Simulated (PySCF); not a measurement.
## The first ionisation energy along the 6p block

Calculated with PySCF 2.14 from differences of total energies of unrestricted determinants, without spin-orbit coupling. Values in eV. The last column holds reference values (NIST; (s) semi-empirical, (t) theoretical, else measured). Unmarked ones compare directly (S terms, centres of terms, or small fine structure); those marked * lie between the lowest fine-structure levels and include a spin-orbit shift.

| element | configurations | UHF | MP2 (valence and next inner shell) | SCS-MP2 (valence) | CCSD(T) (valence) | LDA | PBE | reference |
| --- | --- | --- | --- | --- | --- | --- | --- | --- |
| Tl (x2c-TZVPPall, spin-free X2C) | [Xe] 4f14 5d10 6s2 6p1 → [Xe] 4f14 5d10 6s2 | 5.002 | 5.266 | 5.150 | 5.229 | 5.573 | 5.417 | 5.464 |
| Pb (x2c-TZVPPall, spin-free X2C) | [Xe] 4f14 5d10 6s2 6p2 → [Xe] 4f14 5d10 6s2 6p1 | 6.599 | 6.976 | 6.787 | 6.899 | 7.187 | 6.997 | 7.417 * |
| Bi (x2c-TZVPPall, spin-free X2C) | [Xe] 4f14 5d10 6s2 6p3 → [Xe] 4f14 5d10 6s2 6p2 | 8.248 | 8.743 | 8.474 | 8.614 | 8.784 | 8.586 | 7.286 * |
| At (x2c-TZVPPall, spin-free X2C) | [Xe] 4f14 5d10 6s2 6p5 → [Xe] 4f14 5d10 6s2 6p4 | 8.989 | 9.810 | 9.669 | 9.730 | 10.285 | 9.960 | 9.318 * |
| Rn (x2c-TZVPPall, spin-free X2C) | [Rn] → [Xe] 4f14 5d10 6s2 6p5 | 10.773 | 11.667 | 11.444 | 11.470 | 11.940 | 11.621 | 10.748 * |

Q: Fill in the row of Po (x2c-TZVPPall, spin-free X2C) ([Xe] 4f14 5d10 6s2 6p4 → [Xe] 4f14 5d10 6s2 6p3).

A: UHF 7.287; MP2 (valence and next inner shell) 8.007; SCS-MP2 (valence) 7.948; CCSD(T) (valence) 8.037; LDA 8.642; PBE 8.321; reference 8.418 * (eV).

For Pb, Bi, Po, At a determinant mixes LS terms or the coupling is close to jj, so these rows are model values.

"Valence" correlates the outer s and p shells and, in groups 3 to 12 and the f block, the outer d or f shell, open or full, or the next shell where the ion has no valence electron left; the wider scheme adds the next inner shell.
